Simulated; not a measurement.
No91+, 11 electrons, occupied as [Ne] 3s1. All-electron calculation, scalar-relativistic Kohn-Sham, r2SCAN, spin-polarised, spherical densities, finite nucleus; open shells are filled with parallel spins first (spin-orbit coupling, left out, can overturn this in heavy ions); meta-GGA in the generalised Kohn-Sham scheme; Fermi nuclear charge, rms radius 5.9 fm (estimated from 0.836 A^(1/3) + 0.57 fm). Program: a radial shooting solver on a logarithmic mesh with Libxc functionals.

Radial electron density D(r) = 4 pi r^2 rho(r):

| r (bohr) | D(r) (e/bohr) | spin D(r) |
|---|---|---|
| 0.0004929 | 16.12 | 0.309 |
| 0.0006069 | 20.94 | 0.399 |
| 0.0007532 | 27.27 | 0.514 |
| 0.0009274 | 34.87 | 0.650 |
| 0.001151 | 44.57 | 0.819 |
| 0.001417 | 55.80 | 1.01 |
| 0.001745 | 68.91 | 1.21 |
| 0.002165 | 84.32 | 1.43 |
| 0.002666 | 100.3 | 1.63 |
| 0.003283 | 116.5 | 1.77 |
| 0.004074 | 131.8 | 1.82 |
| 0.005016 | 143.2 | 1.72 |
| 0.006225 | 149.2 | 1.43 |
| 0.007665 | 148.0 | 0.977 |
| 0.009437 | 140.2 | 0.448 |
| 0.01171 | 128.2 | 0.0422 |
| 0.01442 | 118.6 | 0.0950 |
| 0.01775 | 118.1 | 0.838 |
| 0.02204 | 130.9 | 2.28 |
| 0.02713 | 152.2 | 3.66 |
| 0.03367 | 169.2 | 3.94 |
| 0.04146 | 164.4 | 2.46 |
| 0.05104 | 133.1 | 0.385 |
| 0.06335 | 85.45 | 0.545 |
| 0.07799 | 46.13 | 4.56 |
| 0.0968 | 23.61 | 9.78 |
| 0.1192 | 13.93 | 10.8 |
| 0.1467 | 7.510 | 7.08 |
| 0.1821 | 2.629 | 2.60 |
| 0.2242 | 0.5388 | 0.538 |
| 0.2761 | 0.05495 | 0.0549 |
| 0.3426 | 0.002098 | 0.00210 |

D(r) has 2 maxima, at r = 0.00669, 0.0362 bohr, and minima at 0.0163 bohr, inside which lie 1.93 electrons.

Timing: the calculation behind this needed 0.09 s of wall time on one thread (processor not recorded).
